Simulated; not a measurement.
Species: the curium ion Cm5+. Configuration: [Rn] 5f5. All-electron calculation, Dirac Kohn-Sham, PBE, spin-unpolarised, spherical densities, point nucleus; open shells are shared between the two j in proportion to 2j + 1. Program: a radial shooting solver on a logarithmic mesh with Libxc functionals.

Radial electron density D(r) = 4 pi r^2 rho(r):

```
   r/bohr * D(r) (the largest magnitude, 187, reaches the edge; | marks zero)
0.0006056 |    *
0.0006994 |     *
0.0008142 |      *
0.0009403 |       *
 0.001086 |         *
 0.001254 |          *
 0.001448 |            *
 0.001686 |               *
 0.001947 |                  *
 0.002249 |                     *
 0.002597 |                        *
 0.002999 |                           *
 0.003492 |                               *
 0.004033 |                                  *
 0.004657 |                                     *
 0.005379 |                                        *
 0.006261 |                                          *
 0.007231 |                                            *
 0.008351 |                                            *
 0.009645 |                                           *
  0.01114 |                                          *
  0.01297 |                                        *
  0.01498 |                                       *
   0.0173 |                                      *
  0.01997 |                                       *
  0.02307 |                                          *
  0.02685 |                                              *
  0.03101 |                                                  *
  0.03582 |                                                     *
  0.04136 |                                                      *
  0.04777 |                                                    *
  0.05561 |                                               *
  0.06423 |                                            *
  0.07417 |                                            *
  0.08566 |                                               *
  0.09893 |                                                    *
   0.1152 |                                                     *
    0.133 |                                                 *
   0.1536 |                                         *
   0.1774 |                                  *
   0.2049 |                                 *
   0.2385 |                                     *
   0.2755 |                                       *
   0.3181 |                                   *
   0.3674 |                           *
   0.4243 |                   *
   0.4939 |              *
   0.5704 |            *
   0.6588 |            *
   0.7608 |          *
   0.8857 |       *
    1.023 |     *
    1.181 |    *
    1.364 |   *
    1.576 |  *
    1.834 | *
    2.118 |*
    2.447 *
    2.825 *
    3.263 *
    3.799 *
    4.387 *
    5.067 *
```

D(r) has 4 maxima, at r = 0.00809, 0.0394, 0.111, 0.271 bohr, and minima at 0.0170, 0.0696, 0.195 bohr, inside which lie 2.10, 10.84, 30.20 electrons.

Time and hardware: the calculation behind this took 0.2 s of wall time on one thread (processor not recorded).
